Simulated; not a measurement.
The numbers below are computed, except where a source is named.
Species: No22+. Configuration: [Hg]. Code: a radial shooting solver on a logarithmic mesh with Libxc functionals. Model: non-relativistic Kohn-Sham, PBE, spin-polarised, spherical densities, point nucleus; relativity is left out, which matters for an element this heavy.

Unscreened Slater integrals over Kohn-Sham orbitals (eV). They are taken over the spin-up orbitals.

\begin{tabular}{lr}
integral & value \\ \hline
F0(6s,6s) & 22.450 \\
F0(6s,5d) & 26.336 \\
G2(6s,5d) & 3.0008 \\
F0(6s,5p) & 26.594 \\
G1(6s,5p) & 2.4857 \\
F0(6s,5s) & 26.711 \\
G0(6s,5s) & 1.7689 \\
F0(5d,5d) & 36.912 \\
F2(5d,5d) & 19.670 \\
F4(5d,5d) & 13.595 \\
F0(5d,5p) & 37.751 \\
F2(5d,5p) & 20.204 \\
G1(5d,5p) & 25.652 \\
G3(5d,5p) & 16.420 \\
F0(5d,5s) & 38.138 \\
G2(5d,5s) & 20.044 \\
F0(5p,5p) & 38.678 \\
F2(5p,5p) & 20.922 \\
F0(5p,5s) & 39.100 \\
G1(5p,5s) & 27.169 \\
F0(5s,5s) & 39.544 \\
\end{tabular}

The run behind this needed 0.21 s (wall time) on one thread (processor not recorded).
